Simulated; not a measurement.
Question: These are the eigenvalues of the occupied orbitals of an atom or ion with whole-number occupations (eV). Calculated with a radial shooting solver on a logarithmic mesh with Libxc functionals: scalar-relativistic Kohn-Sham, PBE, spin-polarised, spherical densities, finite nucleus; Fermi nuclear charge, rms radius of each element as measured or else 0.836 A^(1/3) + 0.57 fm.

1s up: -98572.02
1s down: -98571.97
2s up: -17968.00
2s down: -17967.98
2p up: -15245.97
2p down: -15245.93
3s up: -4421.965
3s down: -4421.935
3p up: -3651.831
3p down: -3651.797
3d up: -2912.160
3d down: -2912.128
4s up: -1069.365
4s down: -1069.315
4p up: -817.0841
4p down: -817.0309
4d up: -539.3697
4d down: -539.3100
4f up: -236.6962
4f down: -236.6301
5s up: -221.3770
5s down: -221.2345
5p up: -147.7188
5p down: -147.5797
5d up: -66.1607
5d down: -65.8755
6s up: -41.0800
6s down: -39.7406
6p up: -25.6185
6p down: -24.0976

Which element is it, and in what charge state? The configuration may be excited. Open shells, if any, are filled with parallel spins first.

Answer: Z = 86, radon, charge +2: Rn2+ in [Hg] 6p4. The list shows which subshells hold electrons but not how many an open one holds; the 1s level, -3622.5 hartree, gives Z - s = 85.1 by -(Z - s)^2/2, which with screening and relativity narrows Z to a few neighbours, and the depths of the outer levels then fix element, charge and occupations together.

Timing: the run behind this took 0.28 s of wall time on one thread (processor not recorded).
